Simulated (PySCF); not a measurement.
**Correlation energy of Sg(94+) (seaborgium, charge +94)**

Starting occupation: [Ne] 3s2. Calculation: PySCF 2.14, in an even-tempered Gaussian basis (16 s from 16 bohr⁻², ratio 2.6; 15 p from 21 bohr⁻², ratio 2.6; 6 d from 21 bohr⁻², ratio 2.8; 4 f from 280 bohr⁻², ratio 2.8); X2C-1e with screened-nucleus spin-orbit coupling, Gaussian nucleus. Frozen: 1s2; 10 electrons correlated; the 48 highest virtual spinors left out.

MP2 pair energies summed by pair of shells (mhartree):

| pair | energy | share (%) |
| --- | --- | --- |
| 3s1/2-3s1/2 | -123.04 | 21.2 |
| 2p1/2-2p3/2 | -115.65 | 20.0 |
| 2p3/2-2p3/2 | -107.12 | 18.5 |
| 2p3/2-3s1/2 | -63.04 | 10.9 |
| 2p3/2-2s1/2 | -51.61 | 8.9 |
| 2p1/2-2s1/2 | -34.97 | 6.0 |
| 2p1/2-2p1/2 | -30.59 | 5.3 |
| 2p1/2-3s1/2 | -23.83 | 4.1 |
| 2s1/2-2s1/2 | -16.43 | 2.8 |
| 2s1/2-3s1/2 | -12.88 | 2.2 |

Total MP2 correlation energy: -579.16 mhartree.

The virtual space was cut to 54 spinors, which keep -492.30 of the -579.16 mhartree of MP2 correlation.

```
  level  correlation energy (mhartree)
   CCSD                        -533.86
    (T)                          -0.53
CCSD(T)                        -534.39
```

Diagnostics: T1 = 4.3e-05, largest double amplitude 0.073.

Cost of the coupled-cluster step: of the order of 40 core-seconds, for 10 occupied and 54 virtual spinors.

Iterations:

```
Init t2, MP2 energy = -0.492301035458181
CCSD nocc = 10, nmo = 64
Init t2, MP2 energy = -0.492301035458181
Init E_corr(GCCSD) = -0.492301035458181
cycle = 1  E_corr(GCCSD) = -0.518932316811565  dE = -0.0266312814  norm(t1,t2) = 0.016185
cycle = 2  E_corr(GCCSD) = -0.528334575947924  dE = -0.00940225914  norm(t1,t2) = 0.006013
cycle = 3  E_corr(GCCSD) = -0.533867120320607  dE = -0.00553254437  norm(t1,t2) = 0.00223851
cycle = 4  E_corr(GCCSD) = -0.533863221931674  dE = 3.89838893e-06  norm(t1,t2) = 1.12427e-06
cycle = 5  E_corr(GCCSD) = -0.533863344758239  dE = -1.22826565e-07  norm(t1,t2) = 8.81269e-08
cycle = 6  E_corr(GCCSD) = -0.533863461973827  dE = -1.17215588e-07  norm(t1,t2) = 4.11232e-08
cycle = 7  E_corr(GCCSD) = -0.533863459020076  dE = 2.9537518e-09  norm(t1,t2) = 3.70505e-09
GCCSD converged
E(GCCSD) = -26853.28426925877  E_corr = -0.5338634590200756
```

The coupled-cluster values are those of the cut space; adding the MP2 remainder, -86.86 mhartree, estimates the full space.

At this charge the one-electron X2C treatment keeps the bare 1/r₁₂, with no two-electron picture change or Breit term. The effect here is smaller than on the frozen 1s shell.
